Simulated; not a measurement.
Reactions of `COC(C)=O`.

Calculated with an electronic-structure code (gas phase, PBE0-D4/def2-TZVP geometries, no zero-point term in ΔE). CCSD(T)/CBS adds triple-zeta CCSD(T) − MP2 to the extrapolated MP2 energy (def2 sets, frozen cores). This one scheme is used for every species, atoms too. Functionals use def2-TZVPP. No spin–orbit coupling; open shells (•) take unrestricted orbitals. Spin–orbit coupling would lower the free atoms: a little for F. For Ti outer-core shells are correlated without core-valence functions, so the limit isn't a true one: a few kJ/mol of doubt a bond, and 10 to 20 or more in all where bonds break to atoms. Scalar relativity is left out up to krypton. Each species was taken in one conformer, which may not be the lowest.

| reaction | CCSD(T)/CBS(def2) (kJ/mol) |
| --- | --- |
| `COC(C)=O` + `[OH][Ti]([OH])([F])[F]` → `C[O][Ti]([OH])([F])[F]` + acetic acid | -5 |
| `COC(C)=O` + acetonitrile → `COC(=O)CC#N` + CH₄ | ? |
| `COC(C)=O` → `[CH2]OC(C)=O`• + H• | 452 |
| `COC(C)=O` + F• → `[CH2]OC(C)=O`• + H–F | -144 |
| `COC(C)=O` + ethane → `CCC(=O)OC` + CH₄ | ? |
| `COC(C)=O` → `C[C]=O`• + `C[O]`• | ? |
| `COC(C)=O` → `COC=O` + `[CH2]` (triplet) | 464 |
| `COC(C)=O` → `[CH2]` (triplet) + acetic acid | 393 |
| `COC(C)=O` → `CO/C=C/O` | 160 |
| `COC(C)=O` → `CO[C]=O`• + `[CH3]`• | 419 |

**Question.** Fill in the missing values. (Best estimate.)

**Answer.** Computed: `COC(C)=O` + acetonitrile → `COC(=O)CC#N` + CH₄: +15.4 kJ/mol; `COC(C)=O` + ethane → `CCC(=O)OC` + CH₄: -10.2 kJ/mol; `COC(C)=O` → `C[C]=O`• + `C[O]`•: +445.1 kJ/mol.

Largest T1 diagnostic: 0.023, for `[OH][Ti]([OH])([F])[F]`.

Wall times of runs on species here (2 to 14 atoms): PBE0-D4/def2-TZVPP single point (18 runs), 0.15 to 11 s each on 2 to 4 threads, plus one NVIDIA H100 GPU for 2 of the runs; PBE0-D4/def2-TZVP vibrational analysis (16 runs), 1.2 s to 2.5 min each on 2 to 4 threads, plus one NVIDIA H100 GPU for 3 of the runs. They ran on various AMD EPYC, Arm Neoverse and Intel Xeon processors (where recorded). Some hosts and some GPUs were shared, so the times are rough. The program was a development build.
